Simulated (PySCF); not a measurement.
Cu, charge +1, singlet; CASSCF(8,9)/cc-pVDZ (PySCF).

An input that runs:

Here is a job for PySCF.
```python
from pyscf import gto, scf, mcscf
import numpy

mol = gto.M(
    atom='''
Cu    0.000000    0.000000    0.000000
''',
    basis='cc-pvdz',
    charge=1,
    spin=0,
    verbose=4,
)

mf = scf.RHF(mol)
mf.kernel()
mc = mcscf.CASSCF(mf, 9, 8)
mc.fix_spin_(ss=0.0)
mc.kernel()
occ = numpy.linalg.eigvalsh(mc.fcisolver.make_rdm1(mc.ci, mc.ncas, mc.nelecas))[::-1]
ss = mc.fcisolver.spin_square(mc.ci, mc.ncas, mc.nelecas)[0]
print('natural occupations', occ.round(4), ' <S^2>', round(ss, 4))
```

It converges to -1638.87725 Eh. This active space holds only four of the five degenerate 3d orbitals and leaves the fifth in the core, so the wavefunction breaks the ion's spherical symmetry.

Edit:
```diff
 mf.kernel()
-mc = mcscf.CASSCF(mf, 9, 8)
+mc = mcscf.CASSCF(mf, 9, 9)
 mc.fix_spin_(ss=0.0)
```

Task: What happens when this is run?

Result: The active electrons leave an odd number for the core. The run stops with an error: `AssertionError`.

Edit:
```diff
 mf.kernel()
-mc = mcscf.CASSCF(mf, 9, 8)
+mc = mcscf.CASSCF(mf, 8, 9)
 mc.fix_spin_(ss=0.0)
```

Task: What does the program do after this edit?

Result: The numbers of orbitals and electrons are swapped; PySCF takes orbitals first. The 9 active electrons again leave an odd number for the core. The run stops with an error: `AssertionError`.
